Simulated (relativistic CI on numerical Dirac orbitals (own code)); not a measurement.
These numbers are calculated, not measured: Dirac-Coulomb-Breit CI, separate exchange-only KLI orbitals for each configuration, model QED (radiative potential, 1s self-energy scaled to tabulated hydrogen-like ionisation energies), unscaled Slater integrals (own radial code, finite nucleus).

CI space (outside the closed core [Ne]): 3s2 3p6 3d9, 3s2 3p5 3d10, 3s 3p6 3d10, 3s2 3p6 3d8 4s, 3s2 3p6 3d8 4p, 3s2 3p4 3d10 4s, 3s2 3p6 3d8 4d, 3s2 3p4 3d10 4p, 3s2 3p5 3d9 4s, 3s2 3p6 3d8 4f, 3s2 3p4 3d10 4d, 3s2 3p5 3d9 4p, 3s 3p5 3d10 4s, 3s2 3p6 3d7 4s2, 3s 3p5 3d10 4p, 3s2 3p5 3d9 4d, 3s2 3p6 3d7 4s 4p, 3s 3p6 3d9 4s, 3s 3p5 3d10 4d, 3s2 3p5 3d9 4f, 3s2 3p6 3d8 5s, 3p6 3d10 4s, 3s2 3p6 3d7 4p2, 3s2 3p6 3d7 4s 4d, 3s2 3p6 3d8 5p, 3s 3p6 3d9 4p, 3s2 3p5 3d8 4s2, 3p6 3d10 4p, 3s2 3p6 3d7 4p 4d, 3s2 3p6 3d8 5d, 3s2 3p6 3d8 5f, 3s2 3p5 3d8 4s 4p, 3s2 3p6 3d8 5g, 3p6 3d10 4d, 3s 3p6 3d9 4d, 3s2 3p6 3d7 4d2. Levels of other configurations are missing.

At this charge energies of transitions that change n are usually good to better than 1 %, and those within a shell (Δn = 0) to a few per cent.

Outline of the computed level scheme of At LIX. Lowest level of each configuration: 3s2 3p6 3d9 2D_5/2 at 0.00 eV; 3s2 3p5 3d10 2P°_3/2 at 594.63 eV; 3s 3p6 3d10 2S_1/2 at 1514.22 eV; 3s2 3p6 3d8 4s 4F_9/2 at 2286.97 eV; 3s2 3p6 3d8 4p 4D°_7/2 at 2410.19 eV.

Some strong electric-dipole decays among the lowest 45 levels: 3s2 3p6 3d8 4p 2D°_3/2 → 3s2 3p6 3d9 2D_3/2 (2.4e+13 s⁻¹); 3s2 3p6 3d8 4p 2P°_3/2 → 3s2 3p6 3d9 2D_5/2 (2.1e+13 s⁻¹); 3s2 3p6 3d8 4p 2D°_5/2 → 3s2 3p6 3d9 2D_5/2 (1.7e+13 s⁻¹); 3s2 3p6 3d8 4p 2F°_7/2 → 3s2 3p6 3d9 2D_5/2 (1.6e+13 s⁻¹); 3s2 3p5 3d10 2P°_1/2 → 3s2 3p6 3d9 2D_3/2 (1.6e+13 s⁻¹); 3s2 3p6 3d8 4p 2D°_5/2 → 3s2 3p6 3d9 2D_5/2 (1.5e+13 s⁻¹); 3s 3p6 3d10 2S_1/2 → 3s2 3p5 3d10 2P°_3/2 (1.4e+13 s⁻¹); 3s2 3p6 3d8 4p 4D°_3/2 → 3s2 3p6 3d9 2D_5/2 (1.3e+13 s⁻¹).

LS names give the leading component of a level, which can be under half, so a name can repeat, a term be missing and a line seem to break the LS rules.

The run behind this took 5 s of wall time on one thread (processor not recorded).
